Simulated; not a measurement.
Results of a calculation; reference values are marked as such.
Th76+, configuration [He] 2s2 2p5 3s2 3p2 4f1 (not the ground configuration).

Level of theory: scalar-relativistic Kohn-Sham, r2SCAN, spin-unpolarised, spherical densities, finite nucleus; meta-GGA in the generalised Kohn-Sham scheme; Fermi nuclear charge, rms radius 5.7848 fm (a radial shooting solver on a logarithmic mesh with Libxc functionals).

Energy parts (Ry):
total: -36178.5540
kinetic: 44277.9271
electron-nucleus: -82657.3656
Hartree: 2572.4121
exchange-correlation: -371.5275

Orbitals (lengths in bohr, moments of r in powers of bohr):
| orbital | occ. | eigenvalue (Ry) | <r> |
|---|---|---|---|
| 1s | 2 | -8645.121 | 0.01409 |
| 2s | 2 | -2023.664 | 0.05837 |
| 2p | 5 | -1782.778 | 0.05381 |
| 3s | 2 | -815.6880 | 0.1416 |
| 3p | 2 | -745.6023 | 0.1420 |
| 3d | 0 | -697.3162 | 0.1260 |
| 4s | 0 | -431.7370 | 0.2654 |
| 4p | 0 | -403.5787 | 0.2710 |
| 4f | 1 | -373.3575 | 0.2268 |
| 5f | 0 | -237.6595 | 0.4007 |

The highest occupied level is 4f at -5079.8 eV. The configuration is held as typed, so some empty levels lie below it. Summed over all electrons, <r^2> = 0.1762 bohr^2, which gives a Langevin (diamagnetic) susceptibility term of -0.14 x 10^-6 cm^3/mol.

Time and hardware: the run behind this took 0.08 s (wall time) on one thread (processor not recorded).
